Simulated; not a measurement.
Calculated with an electronic-structure code (gas phase, PBE0-D4/def2-TZVP geometries, no zero-point term in ΔE). CCSD(T)/CBS adds triple-zeta CCSD(T) − MP2 to the extrapolated MP2 energy (def2 sets, frozen cores). This one scheme is used for every species, atoms too. Functionals use def2-TZVPP. B3LYP here is the variant with VWN-RPA as its local correlation; programs differ in this. HSE06 is defined as in plane-wave codes. Open shells (•) are unrestricted, without spin–orbit coupling. Spin–orbit coupling would lower the free atoms: a little for C, Si; clearly for Ga. For Ga outer-core shells are correlated without core-valence functions, so the limit isn't a true one: a few kJ/mol of doubt a bond, and 10 to 20 or more in all where bonds break to atoms. Scalar relativity is left out up to krypton. One conformer a species, not always the lowest.

Consider the atomization: `C[SiH](N)[GaH2]` → C• + Ga• + 8 H• + N• + Si•.

Task: What is ΔE at CCSD(T)/CBS? (Estimate.)

Result: the program gave: +3816.5 kJ/mol.

Task: What do these levels give: LDA (SPW92), HSE06-D4, B2PLYP, B3LYP, LC-ωPBE, CCSD/CBS(def2)? (An estimate is asked.)

Result: Computed: LDA (SPW92) 4277.2, HSE06-D4 3790.4, B2PLYP 3758.8, B3LYP 3766.6, LC-ωPBE 3791.7, CCSD/CBS(def2) 3774.7 kJ/mol.

Largest T1 diagnostic among the species: 0.013.

The D4 term adds +40.3 kJ/mol with B3LYP and +21.3 kJ/mol with PBE0; it sums over pairs of atoms, weighted by their polarisabilities, and B3LYP, whose exchange is more repulsive, gets the larger term. From PBE to PBE0 (25 % exact exchange), in def2-TZVPP and without D4, ΔE moves by −28.7 kJ/mol: exact exchange takes away binding that semilocal exchange gives to molecules.

For atomizations the MP2-based limit and the directly extrapolated one differ by several kJ/mol either way, and by 10 to 25 for some Ge, Se and Sn compounds, so smaller differences from it don't rank the levels.

Wall-clock times of runs on species here (12 atoms): LC-wPBE/def2-TZVPP single point, 3.4 s; PBE0-D4/def2-TZVPP single point, 4.2 s; PBE0-D4/def2-TZVP relaxation, 64 s; PBE0-D4/def2-TZVP vibrational analysis, 2.8 min; CCSD(T)/def2-TZVPP single point, 3.9 min. They ran on 4 threads of Arm Neoverse V1. The hosts were shared with other jobs. The program was a development build.
